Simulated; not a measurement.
`CC(C)O[SiH](F)Cl` and `CC(C)[O][In]([Cl])[Cl]` differ in one atom or group.

PBE0-D4/def2-TZVP geometries, multiplicity 1. Each molecule was computed in one conformer, which needn't be the lowest.

Elements past krypton have def2 core potentials.

| property | `CC(C)O[SiH](F)Cl` |
| --- | --- |
| HOMO–LUMO gap (PBE0/def2-TZVPP) / eV | 9.85 |
| size of the dipole moment (B3LYP/def2-TZVPP) / D | 1.81 |
| LUMO energy (B3LYP/def2-TZVPP) / eV | 0.70 |
| HOMO energy (PBE/def2-TZVPP) / eV | -7.30 |
| LUMO energy (PBE0/def2-TZVPP) / eV | 1.01 |
| LUMO energy (PBE/def2-TZVPP) / eV | 0.12 |

(1) Give the same properties after the change, and the shifts. (Estimate.)

Answers

(1) Computed: 
```tsv
property	`CC(C)[O][In]([Cl])[Cl]`	shift
HOMO–LUMO gap (PBE0/def2-TZVPP) / eV	5.86	-3.99
size of the dipole moment (B3LYP/def2-TZVPP) / D	2.50	0.69
LUMO energy (B3LYP/def2-TZVPP) / eV	-2.68	-3.38
HOMO energy (PBE/def2-TZVPP) / eV	-6.73	0.57
LUMO energy (PBE0/def2-TZVPP) / eV	-2.37	-3.38
LUMO energy (PBE/def2-TZVPP) / eV	-3.24	-3.36
```

With PBE0 the HOMO rises by 0.61 eV and the LUMO falls by 3.38 eV, so the gap narrows by about 3.99 eV. PBE moves the HOMO by 0.57 eV and ωB97M-V by 0.61 eV. Dipoles are sizes alone; their direction can turn.

B3LYP here is the variant with VWN-RPA as its local correlation; programs differ in this.

Positive LUMOs are unbound, so they and the gaps depend on the basis.

Wall times of runs on species here (14 to 15 atoms): PBE0-D4/def2-TZVPP single point (2 runs), 2.9 to 3.4 s each; wB97M-V/def2-TZVPP single point (2 runs), 4.1 to 4.6 s each; PBE0-D4/def2-TZVP relaxation (2 runs), 26 s to 2.4 min each. They ran on one NVIDIA H100 GPU, with 2 threads of AMD EPYC 7R13. The hosts and some GPUs were shared with other jobs. The program was a development build.
